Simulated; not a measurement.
The cluster Si₆C, relaxed as a singlet with RKS PBE0-D4/def2-SVP, starting from the GFN2-xTB geometry. Force threshold 0.02 eV/Å.

The structure comes from a short search, and lower isomers may exist.

Start:

Cartesian coordinates in Å:
```
Si 0.180 1.938 -1.501
Si 1.212 -0.340 0.302
Si -1.349 -1.728 0.671
Si 1.819 1.810 0.161
Si -2.170 0.193 -0.177
Si 0.702 -2.549 0.843
C -0.393 0.676 -0.299
```

**Question.** Estimate the energy that the relaxation releases and the steps that it takes.

**Answer.** 293.7 kJ/mol, in 18 steps; 36 s on 4 threads of Intel Xeon Platinum 8375C on a shared host. No frequencies were taken in this run, so the end may be a saddle point.

**Question.** Does the start keep its bonding?

**Answer.** Bonds formed: Si1–Si2, Si1–Si3, Si1–Si5, Si2–Si3, Si3–C7, Si4–C7 (atoms count from 1). The end is the same structure that another start reached, the lowest one found.

**Question.** Predict the relaxed structure.

**Answer.** 
```xyz
7

Si    0.182    0.010   -1.426
Si    1.368   -0.285    0.777
Si   -1.106   -1.061    0.457
Si    1.181    1.905    0.142
Si   -2.042    0.894   -0.272
Si    0.746   -2.311   -0.167
C    -0.329    0.847    0.489
```
Bond lengths: 9 × Si–Si 2.29 to 2.66 Å; 5 × C–Si 1.88 to 2.15 Å.
